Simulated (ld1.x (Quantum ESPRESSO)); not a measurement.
# Scattering properties, TM potential for Am

| Item | Value |
| --- | --- |
| Element | americium |
| Generator | ld1.x (Quantum ESPRESSO) 7.5 |
| Type | norm-conserving Troullier–Martins (Kleinman–Bylander form) |
| Functional | PBE |
| Relativity | scalar-relativistic |
| Frozen core | [Xe] 4f14 5d10 |
| Valence charge | 17 |
| Reference configuration | 5f7 6s2 6p6 6d0 7s1 7p0 (charge +1) |
| Partial waves | 6s (bound): rc 1.50 bohr; 6p (bound): rc 3.05 bohr; 5f (bound): rc 1.00 bohr; 6d (bound, empty): rc 2.40 bohr |
| Local potential | the d channel |
| Core correction | a·sin(br)/r model core inside 0.80 bohr |

Occupied shells without a wave of their own: 7s. They enter only through the test configuration that unscreens the potential, and ld1.x also counts them in the model core charge.

The phase is arctan(r·u′/u) with u = r·R(r), unwrapped; energies in Ry, scanned from -6 to 5 Ry. A pole is an energy at which the radial function vanishes at the test radius. The pseudo phase is shifted by a multiple of π to meet the all-electron one at the reference energy, and phase errors are pseudo minus all-electron; the curves can meet again beyond the range given. Levels narrower than the energy grid can be missing from the lists of poles.

```json
{"channel": "s", "radius (bohr)": "3.29", "reference energy (Ry)": "-4.20", "poles, all-electron": "-4.18, 1.09", "poles, pseudo": "-4.18, 0.60, 3.40", "unbroken range about the reference energy with phases within 0.05 rad": "below -1.1", "phase error 1 Ry above the reference energy (rad)": "-0.000"}
{"channel": "p", "radius (bohr)": "3.29", "reference energy (Ry)": "-2.15", "poles, all-electron": "-2.04, 2.63", "poles, pseudo": "-2.04, 2.25", "unbroken range about the reference energy with phases within 0.05 rad": "below -0.2", "phase error 1 Ry above the reference energy (rad)": "-0.004"}
{"channel": "d", "radius (bohr)": "3.29", "reference energy (Ry)": "-0.49", "poles, all-electron": "0.19, 4.95", "poles, pseudo": "0.18, 4.67", "unbroken range about the reference energy with phases within 0.05 rad": "below 1.8", "phase error 1 Ry above the reference energy (rad)": "-0.002"}
{"channel": "f", "radius (bohr)": "3.29", "reference energy (Ry)": "-0.65", "poles, all-electron": "-0.59, 2.80", "poles, pseudo": "-0.59, 3.12", "unbroken range about the reference energy with phases within 0.05 rad": "below 0.6", "phase error 1 Ry above the reference energy (rad)": "+0.020"}
```

The potential misses its own reference levels by up to 0.4 eV. ld1.x takes every shell without a wave as core, so the model core holds the 7s electrons as well and exchange and correlation see them twice. This cancels in the reference configuration, but the file is broken for other ones, and its errors say nothing about a proper core correction.

Phases in the f channel:

```json
{"E (Ry)": "-6.00", "all-electron": "1.447", "pseudo": "1.447"}
{"E (Ry)": "-5.74", "all-electron": "1.445", "pseudo": "1.445"}
{"E (Ry)": "-5.48", "all-electron": "1.442", "pseudo": "1.442"}
{"E (Ry)": "-5.22", "all-electron": "1.438", "pseudo": "1.439"}
{"E (Ry)": "-4.96", "all-electron": "1.435", "pseudo": "1.435"}
{"E (Ry)": "-4.70", "all-electron": "1.431", "pseudo": "1.431"}
{"E (Ry)": "-4.44", "all-electron": "1.428", "pseudo": "1.428"}
{"E (Ry)": "-4.18", "all-electron": "1.423", "pseudo": "1.423"}
{"E (Ry)": "-3.92", "all-electron": "1.419", "pseudo": "1.419"}
{"E (Ry)": "-3.66", "all-electron": "1.413", "pseudo": "1.413"}
{"E (Ry)": "-3.40", "all-electron": "1.407", "pseudo": "1.408"}
{"E (Ry)": "-3.14", "all-electron": "1.401", "pseudo": "1.401"}
{"E (Ry)": "-2.88", "all-electron": "1.394", "pseudo": "1.394"}
{"E (Ry)": "-2.62", "all-electron": "1.385", "pseudo": "1.385"}
{"E (Ry)": "-2.36", "all-electron": "1.375", "pseudo": "1.375"}
{"E (Ry)": "-2.10", "all-electron": "1.364", "pseudo": "1.364"}
{"E (Ry)": "-1.84", "all-electron": "1.349", "pseudo": "1.350"}
{"E (Ry)": "-1.58", "all-electron": "1.331", "pseudo": "1.331"}
{"E (Ry)": "-1.32", "all-electron": "1.305", "pseudo": "1.305"}
{"E (Ry)": "-1.06", "all-electron": "1.260", "pseudo": "1.261"}
{"E (Ry)": "-0.80", "all-electron": "1.095", "pseudo": "1.097"}
{"E (Ry)": "-0.54", "all-electron": "-1.686", "pseudo": "-1.684"}
{"E (Ry)": "-0.28", "all-electron": "-1.843", "pseudo": "-1.840"}
{"E (Ry)": "-0.02", "all-electron": "-1.926", "pseudo": "-1.919"}
{"E (Ry)": "0.24", "all-electron": "-2.029", "pseudo": "-2.015"}
{"E (Ry)": "0.50", "all-electron": "-2.201", "pseudo": "-2.168"}
{"E (Ry)": "0.76", "all-electron": "-2.562", "pseudo": "-2.469"}
{"E (Ry)": "1.02", "all-electron": "-3.314", "pseudo": "-3.103"}
{"E (Ry)": "1.28", "all-electron": "-4.011", "pseudo": "-3.849"}
{"E (Ry)": "1.54", "all-electron": "-4.331", "pseudo": "-4.240"}
{"E (Ry)": "1.80", "all-electron": "-4.486", "pseudo": "-4.425"}
{"E (Ry)": "2.06", "all-electron": "-4.575", "pseudo": "-4.529"}
{"E (Ry)": "2.32", "all-electron": "-4.636", "pseudo": "-4.596"}
{"E (Ry)": "2.58", "all-electron": "-4.681", "pseudo": "-4.643"}
{"E (Ry)": "2.84", "all-electron": "-4.718", "pseudo": "-4.680"}
{"E (Ry)": "3.10", "all-electron": "-4.751", "pseudo": "-4.710"}
{"E (Ry)": "3.36", "all-electron": "-4.783", "pseudo": "-4.737"}
{"E (Ry)": "3.62", "all-electron": "-4.816", "pseudo": "-4.762"}
{"E (Ry)": "3.88", "all-electron": "-4.856", "pseudo": "-4.787"}
{"E (Ry)": "4.14", "all-electron": "-4.906", "pseudo": "-4.814"}
{"E (Ry)": "4.40", "all-electron": "-4.979", "pseudo": "-4.844"}
{"E (Ry)": "4.66", "all-electron": "-5.104", "pseudo": "-4.881"}
{"E (Ry)": "4.92", "all-electron": "-5.377", "pseudo": "-4.929"}
```

Time and hardware: the run behind this took 2.6 s of wall time on one thread (processor not recorded).
